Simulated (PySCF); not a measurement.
## Simulated characterisation data

No relativistic terms, one averaged value for each set of equivalent atoms, gas phase, a single conformation. Coordinates at the GFN2-xTB level; PBE0/pcSseg-1 with gauge-including orbitals; PySCF 2.14.0 with density-fitted response routines.

References, each an isolated molecule treated in the same way: 1H, 13C against TMS. Splittings of carbon signals by F and P are missing where no couplings were computed. Where no couplings were computed, multiplicities follow the n + 1 count of equivalent neighbours, and m marks all less simple cases (inequivalent or close neighbours, rings, F or P nearby). Shifts are as computed. Against solution values, carbons near 30 ppm lie about +3 ppm off and those near 130 ppm about +5 ppm. Of 1309 compounds with measured shifts, 239 miss one by over three times the rms of a fit or turn the order of signals round; such compounds aren't used in these exercises.

**1.** `CC#C[Si@@H](F)[C@H](C)C(C)=O`, C7H11FOSi. 1H NMR (400 MHz, computed): δ 4.79 (m, 1H), 2.79 (m, 1H), 2.35 (s, 3H), 2.14 (s, 3H), 1.40 (d, 3H). 13C{1H} NMR (computed): δ 211.8 (C), 117.2 (C), 84.5 (C), 47.3 (CH), 35.3 (CH3), 11.7 (CH3), 5.7 (CH3).

**2.** SMILES CO[Si@@H]1C=C(F)[SiH2]O1, C3H7FO2Si2. 1H NMR (400 MHz, computed): δ 6.13 (m, 1H), 5.23 (m, 1H), 5.21 (m, 1H), 5.12 (m, 1H), 4.06 (s, 3H). 13C{1H} NMR (computed): δ 192.2 (C), 125.1 (CH), 52.8 (CH3).

Of two timed runs behind this (PBE0/pcSseg-1 NMR shielding; inputs of 15 to 21 atoms), the shorter took 31 s of wall time and the longer 2.1 min, on one thread of Arm Neoverse N1 or Arm Neoverse V1. The hosts were shared, so the times are rough.
